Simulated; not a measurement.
Relaxation path of AlH4 (start shape: tetrahedral). Level of theory: frozen-core CCSD(T)/def2-TZVP, unrestricted.

```xyz
5

Al     0.0000     0.0000     0.0000
H      0.0000     0.0000     1.5556
H      1.4667     0.0000    -0.5185
H     -0.7333     1.2702    -0.5185
H     -0.7333    -1.2702    -0.5185
```
Charge 0, spin multiplicity 2.

Energy above the end point at the optimiser's evaluations (trial steps that it rejected included):

(evaluation, kcal/mol): (1, 25.55); (2, 6.81); (3, 1.91); (4, 0.32); (5, 0.05); (6, 0.02); (7, 0.00); (8, 0.00); (9, 0.00)

Distances along the way (Å):

```csv
evaluation,Al1–H3
1,1.56
2,1.71
4,2.05
5,2.15
7,2.23
9,2.25
```

Outcome: it ends as a complex of AlH3 + H (closest contact Al1···H3 2.2 Å), SMILES [AlH3].[H]; minimum (C3v). Which piece holds the spin is not read from the run. <S²> of the reference = 0.75.
